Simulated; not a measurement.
```yaml
crystal:
  periodic: [false, false, false]
  atoms:
    - {symbol: C, position_ang: [-0.407022, 0.201571, -1.498938]}
    - {symbol: C, position_ang: [0.581452, 0.140892, -0.176810]}
    - {symbol: C, position_ang: [0.116652, 1.002947, 1.123409]}
    - {symbol: Ga, position_ang: [0.885602, -1.768813, 0.555188]}
    - {symbol: H, position_ang: [-1.343370, -0.154812, -1.279799]}
    - {symbol: H, position_ang: [-0.501190, 1.146603, -1.784474]}
    - {symbol: H, position_ang: [-0.017133, -0.343670, -2.207186]}
    - {symbol: H, position_ang: [1.240647, 0.525101, -0.338133]}
    - {symbol: H, position_ang: [-0.408159, 2.223197, 0.881352]}
    - {symbol: H, position_ang: [0.261162, 0.847437, 1.821805]}
    - {symbol: H, position_ang: [-1.349585, 0.764348, 1.139151]}
    - {symbol: H, position_ang: [0.627751, -2.775389, -0.646019]}
    - {symbol: H, position_ang: [0.879251, -1.979835, 2.074530]}
basis:
  gaussian: {orbitals: ANO-RCC-VTZP}
hamiltonian: {xc: {name: revPBE}, dispersion: d3bj}
relax: {f_tol: 0.0001, max_steps: 2}
output: {forces: true}
```

```sh
$ dft run in.yaml --threads 4 --pin off --events-out ev --progress --plain --max-ram 10444MiB
```

Task: How does the program answer? (An estimate is asked.)

Result: the program gave: The calculation stopped without meeting its thresholds.
```
Functional definition: revPBE
1612 factors; their error is unknown
mean field evaluation 1: about -56118.4540 eV, gradient 9.7e1 eV
mean field evaluation 2: about -55990.3966 eV, gradient 2.1e2 eV
mean field evaluation 4: about -56139.2069 eV, gradient 2.4e1 eV
mean field evaluation 8: about -56140.5274 eV, gradient 2.7e-1 eV
mean field evaluation 16: about -56140.4945 eV, gradient 7.9e-3 eV
mean field -56140.49447665 eV, -2063.1251186231 hartree, gradient 1.8e-5 eV, S^2 0.000000; 0 other end points of the search recorded, 0 dependent functions left out
reference -56140.49459001 eV, -2063.1251227887 hartree; 29, 29 occupied and 230, 230 virtual orbitals, 1612 factors
relax step   1: F+E_penalty+E_count = -56141.16050049 eV  Δ(F+E_penalty+E_count) = +0.000e0 eV  max|allowed force component| = 3.985e1 eV/Å  Δτ_max = 0.0000 Å  (33 SCF iters, accepted)
1612 factors; their error is unknown
mean field -56150.47482768 eV, -2063.4918897582 hartree, gradient 1.5e-5 eV, S^2 0.000000; 0 other end points of the search recorded, 0 dependent functions left out
reference -56150.47493241 eV, -2063.4918936070 hartree; 29, 29 occupied and 230, 230 virtual orbitals, 1612 factors
relax step   2: F+E_penalty+E_count = -56151.08999812 eV  Δ(F+E_penalty+E_count) = -9.929e0 eV  max|allowed force component| = 6.409e0 eV/Å  Δτ_max = 0.1962 Å  (38 SCF iters, accepted)
Error: geometry relaxation did not converge after 2 steps: max|allowed force component| = 6.41e0 eV/Å (threshold 1.0e-4). Raise `relax.max_steps` over both its present limit and 2, loosen `relax.f_tol`, or start from a geometry closer to equilibrium. Where this run's directory can be resumed (`checkpoint.write`), a resume goes on for up to `relax.max_steps` more
```

The run that failed lasted 12 s of wall time on 4 threads of Arm Neoverse V2. The host was shared with other jobs. The program was a development build.
